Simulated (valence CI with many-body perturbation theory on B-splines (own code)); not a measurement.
## Questions on Fr⁶⁶⁺

Method: relativistic CI+MBPT: three valence electrons over a frozen Dirac-Fock core [Ar], a basis of 9 s, 9 p, 10 d, 8 f, 5 g, 3 h, 1 i functions for each j, with the one-electron correlation potential Σ1 (screened to all orders), the two-electron term Σ2, the three-electron term Σ3, Breit, model QED; selected single and double excitations, second order for the rest (own B-spline code, finite nucleus).

The last digits are not significant, and no measured levels were compared; by estimate large intervals hold to a few tenths of a per cent, small ones and those within an open d or f shell to about a per cent. The list stops below the first excitations out of the core. Only levels of the ground parity were solved; by the run's estimate the other parity begins above the list, which can be wrong where configurations are misplaced.

Levels are named by their leading jj configuration (3d3/2^4 stands for four electrons in 3d with j = 3/2), which in mixed levels can hold well under half, so a name can repeat and another be missing.

Rates and lifetimes use the calculated energies. Strong lines usually hold to 10 to 20 %, long lifetimes can be off by a factor of two.

Problem. What is the ground level?

Solution. (3d3/2^3) J=3/2, composition 42 % 3d3 2D + 39 % 3d3 4F + 12 % 3d3 2P, g = 0.744.

Problem. How well does LS coupling describe the low levels?

Solution. Among the lowest 7 levels the leading LS term, summed over configurations, holds 52 % on average. For single configurations the figures are 52 % in LS and 100 % in jj coupling. Terms mix most in the J = 3/2 level at 1254900 cm⁻¹, where the leading one holds 38 %.

Problem. What is the ionisation energy?

Solution. 7670.3 eV; NIST lists 7670 ± 40 eV (theoretical).

The run behind this took 27 s (wall time) on one thread of Arm Neoverse V2. The host was shared, so the time is rough.
